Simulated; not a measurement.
`CC(C)(C)[O][Ge][F]` + HCl → `CC(C)(C)[O][Ge][Cl]` + H–F  (ligand exchange at a Ge–F bond)

Computed with an electronic-structure code on PBE0-D4/def2-TZVP structures; ΔE is electronic, products minus reactants. CCSD(T)/CBS is the MP2 limit (def2-TZVPP, def2-QZVPP) plus CCSD(T) − MP2 in def2-TZVPP, frozen cores. This one scheme is used for every species. DFT in def2-TZVPP. B3LYP here is the variant with VWN-RPA as its local correlation; programs differ in this. HSE06 is defined as in plane-wave codes. For Ge outer-core shells are correlated without core-valence functions, which leaves a few kJ/mol of doubt a bond. Scalar relativity is left out up to krypton. One conformer a species, not always the lowest.

**Question.** Is it downhill or uphill in electronic energy at CCSD(T)/CBS, and by how much? (An estimate is asked.)

**Answer.** The calculation gave: Downhill: ΔE = -6.3 kJ/mol.

**Question.** What do these levels give: revPBE, B3LYP, HSE06, BHLYP, CAM-B3LYP, HF/def2-SVP? (Estimate.)

**Answer.** The program gave: revPBE -1.6, B3LYP 3.7, HSE06 -6.1, BHLYP 3.2, CAM-B3LYP 10.3, HF/def2-SVP 5.6 kJ/mol.

**Question.** What do rigid-rotor, harmonic-oscillator terms from PBE0-D4/def2-TZVP frequencies (298.15 K, 1 bar) make of the CCSD(T)/CBS value? (Best estimate.)

**Answer.** The calculation gave: ΔZPE = +4.6 kJ/mol, ΔH = -0.7 kJ/mol, ΔS = -1 J/(mol·K), ΔG = -0.3 kJ/mol.

Largest T1 diagnostic among the species: 0.014.

Leaving LDA and LC-ωPBE aside and taking each functional with its dispersion term where it has one, the values, not all of them listed here, spread over 16.0 kJ/mol, from HSE06-D4 to CAM-B3LYP-D4. From PBE to PBE0 (25 % exact exchange), in def2-TZVPP and without D4, ΔE moves by −3.1 kJ/mol. The D4 term adds −7.3 kJ/mol with B3LYP and −4.1 kJ/mol with PBE0; it sums over pairs of atoms, weighted by their polarisabilities, and B3LYP, whose exchange is more repulsive, gets the larger term.

Wall-clock times of runs on species here (2 to 16 atoms): CCSD(T)/def2-QZVPP single point (2 runs), 0.75 to 0.95 s each on 2 threads; PBE0-D4/def2-TZVP vibrational analysis (4 runs), 1.2 s to 2.3 min each on 2 to 4 threads, plus one NVIDIA H100 GPU for 2 of the runs. The processor was AMD EPYC 7R13 (where recorded). Some hosts and some GPUs were shared with other jobs. The program was a development build.
